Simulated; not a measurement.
A set of 12 reactions (redistribution), with CCSD(T)/CBS values in kJ/mol:

| reaction | ΔE |
| --- | --- |
| `CCB(N)O` + `O[Si]O[SiH3]` → `NB(O)O[SiH3]` + `CC[Si]O` | 54.4 |
| `N[SiH2]BF` + `C#[C][AlH][NH2]` → `[NH2][AlH][BH]F` + `C#C[SiH2]N` | 31.9 |
| `C=C[SiH2]CN` + `S[SiH2][SiH2][GeH3]` → `C=C[SiH2][SiH2]S` + `NC[SiH2][GeH3]` | 2.8 |
| `O[SiH](O)[GeH3]` + `O[SiH2]S[SiH2][SiH3]` → `O[SiH](O)[SiH2][SiH3]` + `O[SiH2][S][GeH3]` | 18.7 |
| `[NH2][GaH][CH]=O` + `[CH3][Ga]([NH2])[OH]` → `[CH3][GaH][CH]=O` + `[NH2][Ga]([NH2])[OH]` | 31.2 |
| `CCB(N)O` + `[SH][Ge]([Cl])([Cl])[Cl]` → `CCB(N)S` + `[OH][Ge]([Cl])([Cl])[Cl]` | 52.5 |
| `[CH3][Al]([NH2])[AlH2]` + `BN[SiH](C)C` → `[BH2][Al]([CH3])[NH2]` + `C[SiH](C)[NH][AlH2]` | 68.1 |
| `[OH][In]([Br])[Br]` + `C[CH2][Mg][F]` → `[OH][In]([F])[Br]` + `C[CH2][Mg][Br]` | 51.2 |
| `O[SiH2]C(F)[TeH]` + `N[Si](N)(O)O` → `N[Si](O)(O)[TeH]` + `NC(F)[SiH2]O` | 20.3 |
| `[SiH3][O][Mg][SH]` + `NB(F)Cl` → `[F][Mg][SH]` + `NB(Cl)O[SiH3]` | -3.5 |
| `F[Si]1(F)CO1` + `BCOC` → `F[SiH]1CO1` + `COCBF` | -0.8 |
| `C#[C][Ga]([F])[Cl]` + `[GeH3][SnH3]` → `[F][Ga]([Cl])[GeH3]` + `C#[C][SnH3]` | 13.1 |

Program: an electronic-structure code. Geometries: PBE0-D4/def2-TZVP. ΔE: electronic, gas phase. CBS: MP2 limit from def2 TZ/QZ plus the TZ coupled-cluster correction, frozen cores. This one scheme is used for every species. Functionals use def2-TZVPP. Elements past krypton have def2 core potentials. For Br, Ga, Ge, In, Mg, Sn, Te outer-core shells are correlated without core-valence functions, which leaves a few kJ/mol of doubt a bond. Scalar relativity is left out up to krypton. One conformer a species, not always the lowest.

(1) Give the mean, mean absolute and largest difference (level minus CCSD(T)/CBS, kJ/mol) for: PBE-D4, r2SCAN-D4, ωB97X-V, ωB97M-V, PBE, PBE0, HF/def2-TZVPP, MP2/def2-TZVPP, SCS-MP2/def2-TZVPP, HF/def2-QZVPP, MP2/def2-QZVPP, SCS-MP2/def2-QZVPP, HF/CBS(def2), CCSD/CBS(def2). (Estimate.)

The largest T1 diagnostic in the set is 0.016, for `[NH2][GaH][CH]=O` (customary mark 0.02).

CCSD(T)/CBS is a level of theory with its own doubt, and the functionals carry their triple-zeta basis error, so these figures describe this set and don't rank the functionals.

## Answers

(1) Computed: 
```csv
level,mean,mean absolute,largest
PBE-D4,-2.3,5.9,-17.0
r2SCAN-D4,-1.1,2.8,-9.4
ωB97X-V,-2.8,3.3,-12.4
ωB97M-V,-1.6,2.6,-7.6
PBE,-2.2,6.1,-18.3
PBE0,-1.8,4.7,-16.5
HF/def2-TZVPP,-2.1,5.9,-12.1
MP2/def2-TZVPP,-0.1,1.6,4.0
SCS-MP2/def2-TZVPP,-0.6,1.7,4.0
HF/def2-QZVPP,-1.9,5.6,-10.8
MP2/def2-QZVPP,0.5,2.1,5.4
SCS-MP2/def2-QZVPP,-0.2,1.6,-5.1
HF/CBS(def2),-1.9,5.5,-10.6
CCSD/CBS(def2),0.1,0.9,-2.0
```

Wall times of runs on species here (4 to 15 atoms): PBE-D4/def2-TZVPP single point (47 runs), 0.5 to 4.9 s each on 2 to 4 threads; r2SCAN-D4/def2-TZVPP single point (47 runs), 1.2 to 8.5 s each on 2 to 4 threads; wB97X-V/def2-TZVPP single point (47 runs), 1.6 to 15 s each on 2 to 4 threads; CCSD(T)/def2-QZVPP single point (3 runs), 14 to 19 s each on 2 to 4 threads, plus one NVIDIA H100 GPU for 2 of the runs; PBE0-D4/def2-TZVP relaxation (47 runs), 4.3 s to 4.2 min each on 2 to 4 threads; CCSD(T)/def2-TZVPP single point (47 runs), 1.9 s to 16 min each on 2 to 4 threads, plus one NVIDIA H100 GPU for 2 of the runs. They ran on various AMD EPYC, Arm Neoverse and Intel Xeon processors (where recorded). Some hosts and some GPUs were shared, and the program was a development build.
